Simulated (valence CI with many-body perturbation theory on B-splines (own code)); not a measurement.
## Cm XXXIII: key properties

Method: relativistic CI+MBPT: four valence electrons over a frozen Dirac-Fock core [Kr] 4d10 4f14, radial functions for each j: 11 s, 11 p, 9 d, 7 f, 5 g, 2 h, 1 i, with the one-electron correlation potential Σ1 (screened to all orders), the two-electron term Σ2, the three-electron term Σ3, Breit, model QED; selected single and double excitations, second order for the rest (own B-spline code, finite nucleus).

The last digits are not significant, and no measured levels were compared; by estimate large intervals hold to a few tenths of a per cent, small ones and those within an open d or f shell to about a per cent. The list stops below the first excitations out of the core.

Levels are named by their leading jj configuration (3d3/2^4 stands for four electrons in 3d with j = 3/2), which in mixed levels can hold well under half, so a name can repeat and another be missing.

Rates and lifetimes use the calculated energies. Strong lines usually hold to 10 to 20 %, long lifetimes can be off by a factor of two.

What is the ground level?

(5s^2 5p1/2^2) J=0, composition 69 % 5s²5p² ³P + 31 % 5s²5p² ¹S.

How well does LS coupling describe the low levels?

Among the lowest 7 levels the leading LS term, summed over configurations, holds 64 % on average. For single configurations the figures are 64 % in LS and 99 % in jj coupling. Terms mix most in the J = 1 level at 1406100 cm⁻¹, where the leading one holds 35 %.

Where does the other parity begin?

At (5s 5p1/2^2 5p3/2) J=2, 1331500 cm⁻¹.

What is the ionisation energy?

1140.2 eV; NIST lists 1140 ± 60 eV (theoretical).

Among levels below 1638300 cm⁻¹, which E1 lines absorb most strongly from the ground level?

to (5s 5p1/2^2 5p3/2) J=1 at 7.112 nm, f = 1.02.

Name the longest-lived excited levels whose lifetime is computed, and their main decay.

(5s^2 5p1/2 5p3/2) J=2 at 750970 cm⁻¹ lives 1.59 μs, mostly by E2 to (5s^2 5p1/2^2) J=0; (5s^2 5p1/2 5p3/2) J=1 at 728420 cm⁻¹ lives 223 ns, mostly by M1 to (5s^2 5p1/2^2) J=0.

The run behind this took 1.7 min on one thread of Arm Neoverse V1. The host was shared with other jobs.
